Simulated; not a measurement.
Reactions of `BSC(F)[SiH3]`.

Program: an electronic-structure code. Geometries: PBE0-D4/def2-TZVP. ΔE: electronic, gas phase. CCSD(T)/CBS is the MP2 limit (def2-TZVPP, def2-QZVPP) plus CCSD(T) − MP2 in def2-TZVPP, frozen cores. This one scheme is used for every species, atoms too. Double bonds are as drawn, so ΔE can hold a change between cis and trans. Functionals use def2-TZVPP. Open shells (•) are unrestricted, without spin–orbit coupling. Spin–orbit coupling would lower the free atoms: a little for B, C, F, S, Si. Bonds to Br, Ga, Ge are less sure, by a few kJ/mol each and by 10 to 20 or more in all where they break to atoms, as the def2 sets lack core-valence functions. Scalar relativity is left out up to krypton. One conformer a species, not always the lowest. Close contacts that the SMILES don't draw, and that count in the energies: Ga···F 2.17 Å in `FC([SiH3])[O][GaH][Br]`; H···Al 2.02 Å in `B[NH][Al]([F])[SH]`.

```json
{"reaction": "`BSC(F)[SiH3]` + GeH₄ → `BS[CH](F)[GeH3]` + SiH₄", "r2SCAN-D4 (kJ/mol)": "10", "PBE-D4 (kJ/mol)": "9"}
{"reaction": "`BSC(F)[SiH3]` → `BS[SiH3]` + `[CH]F`", "r2SCAN-D4 (kJ/mol)": "311", "PBE-D4 (kJ/mol)": "312"}
{"reaction": "`BSC(F)[SiH3]` + NH₃ → `NC(F)[SiH3]` + `BS`", "r2SCAN-D4 (kJ/mol)": "-9", "PBE-D4 (kJ/mol)": "-7"}
{"reaction": "`BSC(F)[SiH3]` + `N=CCl` → `B/N=C\\Cl` + `FC([SiH3])S`", "r2SCAN-D4 (kJ/mol)": "-33", "PBE-D4 (kJ/mol)": "-35"}
{"reaction": "`BSC(F)[SiH3]` + `[OH][GaH][Br]` → `FC([SiH3])[O][GaH][Br]` + `BS`", "r2SCAN-D4 (kJ/mol)": "7", "PBE-D4 (kJ/mol)": "16"}
{"reaction": "`BSC(F)[SiH3]` → B• + C• + F• + 6 H• + S• + Si•", "r2SCAN-D4 (kJ/mol)": "3709", "PBE-D4 (kJ/mol)": "3744"}
{"reaction": "`BSC(F)[SiH3]` + `CS[SiH2]O` → `BO[SiH2]SC` + `FC([SiH3])S`", "r2SCAN-D4 (kJ/mol)": "-34", "PBE-D4 (kJ/mol)": "-29"}
{"reaction": "`BSC(F)[SiH3]` + `N=C(F)S` → `B/N=C(/F)S` + `FC([SiH3])S`", "r2SCAN-D4 (kJ/mol)": "-22", "PBE-D4 (kJ/mol)": "-24"}
{"reaction": "`BSC(F)[SiH3]` + `[SH][GaH][Cl]` → `B[S][GaH][Cl]` + `FC([SiH3])S`", "r2SCAN-D4 (kJ/mol)": "11", "PBE-D4 (kJ/mol)": "10"}
{"reaction": "`BSC(F)[SiH3]` + `[NH2][Al]([F])[SH]` → `B[NH][Al]([F])[SH]` + `FC([SiH3])S`", "r2SCAN-D4 (kJ/mol)": "-30", "PBE-D4 (kJ/mol)": "-28"}
```

**Question.** Give the CCSD(T)/CBS values in the same order. (Estimate.)

**Answer.** The program gave: 6, 288, -4, -22, 13, 3679, -39, -15, 8, -28 kJ/mol.

Largest T1 diagnostic: 0.018, for `[CH]F`.

Wall-clock times of runs on species here (3 to 12 atoms): PBE-D4/def2-TZVPP single point (22 runs), 0.6 to 4.7 s each on 2 to 4 threads, plus one NVIDIA H100 GPU for one of the runs; r2SCAN-D4/def2-TZVPP single point (22 runs), 1.1 to 9.5 s each on 2 to 4 threads, plus one NVIDIA H100 GPU for one of the runs; PBE0-D4/def2-TZVP relaxation (22 runs), 2 to 91 s each on 2 to 4 threads, plus one NVIDIA H100 GPU for one of the runs; PBE0-D4/def2-TZVP vibrational analysis (20 runs), 5.5 s to 3 min each on 2 to 4 threads, plus one NVIDIA H100 GPU for one of the runs. They ran on various AMD EPYC, Arm Neoverse and Intel Xeon processors (where recorded). Some hosts and some GPUs were shared with other jobs. The program was a development build.
